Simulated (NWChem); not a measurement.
```
         SMILES   formula       geometry optimised at
-  ------------  --------  --------------------------
A     N[SiH2]Cl   SiNH4Cl  B3LYP/6-31G* (spherical d)
B     COB(Cl)Cl  CH3BCl2O               PBE0/def2-SVP
C  N[SiH](Cl)Cl  SiNH3Cl2  B3LYP/6-31G* (spherical d)
D      COB(Cl)I  CH3BClIO               PBE0/def2-SVP
```

**Question.** Rank by static isotropic polarisability, lowest first, as NWChem gives it at PBE0/def2-SVPD; def2 core potentials past Kr. Flexible species stand in one conformer each, which need not be the lowest.

**Answer.** A (50.0 bohr³), B (58.2 bohr³), C (61.4 bohr³), D (79.4 bohr³)
